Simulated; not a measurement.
In IV, configuration [Kr] 4d10.

Calculated with a radial shooting solver on a logarithmic mesh with Libxc functionals: Dirac Kohn-Sham, BP86, spin-unpolarised, spherical densities, finite nucleus; Fermi nuclear charge, rms radius 4.6156 fm.

Energy parts (hartree):
part                        energy
total                  -5882.20316
kinetic                 6180.51763
electron-nucleus      -14223.17469
Hartree                 2320.74150
exchange-correlation    -160.28761

Orbitals (lengths in bohr, moments of r in powers of bohr; r(max) is where P^2 peaks):
| orbital | occ. | eigenvalue (hartree) | <1/r> | <r^2> | r(max) | <r^4> | small-component weight |
|---|---|---|---|---|---|---|---|
| 1s1/2 | 2 | -1020.547 | 51.86 | 0.001194 | 0.01921 | 3.717e-06 | 3.23e-02 |
| 2s1/2 | 2 | -153.6885 | 12.00 | 0.01941 | 0.1087 | 0.0006500 | 6.82e-03 |
| 2p1/2 | 2 | -143.4049 | 11.98 | 0.01445 | 0.08383 | 0.0004203 | 6.84e-03 |
| 2p3/2 | 4 | -135.6515 | 11.19 | 0.01576 | 0.08826 | 0.0004908 | 6.54e-03 |
| 3s1/2 | 2 | -30.05098 | 4.227 | 0.1389 | 0.3157 | 0.02952 | 1.95e-03 |
| 3p1/2 | 2 | -25.89950 | 4.135 | 0.1339 | 0.3020 | 0.02883 | 1.90e-03 |
| 3p3/2 | 4 | -24.49927 | 3.942 | 0.1426 | 0.3122 | 0.03258 | 1.82e-03 |
| 3d3/2 | 4 | -17.15373 | 3.785 | 0.1235 | 0.2565 | 0.02837 | 1.70e-03 |
| 3d5/2 | 6 | -16.86689 | 3.735 | 0.1261 | 0.2594 | 0.02948 | 1.68e-03 |
| 4s1/2 | 2 | -5.48596 | 1.644 | 0.8138 | 0.7699 | 0.9901 | 5.16e-04 |
| 4p1/2 | 2 | -4.12982 | 1.525 | 0.9266 | 0.7993 | 1.336 | 4.56e-04 |
| 4p3/2 | 4 | -3.88484 | 1.463 | 0.9894 | 0.8241 | 1.526 | 4.32e-04 |
| 4d3/2 | 4 | -1.78181 | 1.168 | 1.542 | 0.9238 | 4.281 | 2.91e-04 |
| 4d5/2 | 6 | -1.74915 | 1.152 | 1.580 | 0.9337 | 4.497 | 2.84e-04 |

The highest occupied level is 4d5/2 at -47.597 eV. For comparison, the ionisation energy in NIST's Atomic Spectra Database is 55.45 eV (measured). In exact Kohn-Sham theory the highest level is minus the ionisation energy, but local and semilocal functionals leave it too shallow, through self-interaction and a potential that decays too fast; potentials with the right tail come closer. Summed over all electrons, <r^2> = 25.59 bohr^2, which gives a Langevin (diamagnetic) susceptibility term of -20.3 x 10^-6 cm^3/mol. The electron density at the nucleus is 1.748e+05 e/bohr^3.

Run time: the run behind this needed 0.09 s on one thread (processor not recorded).
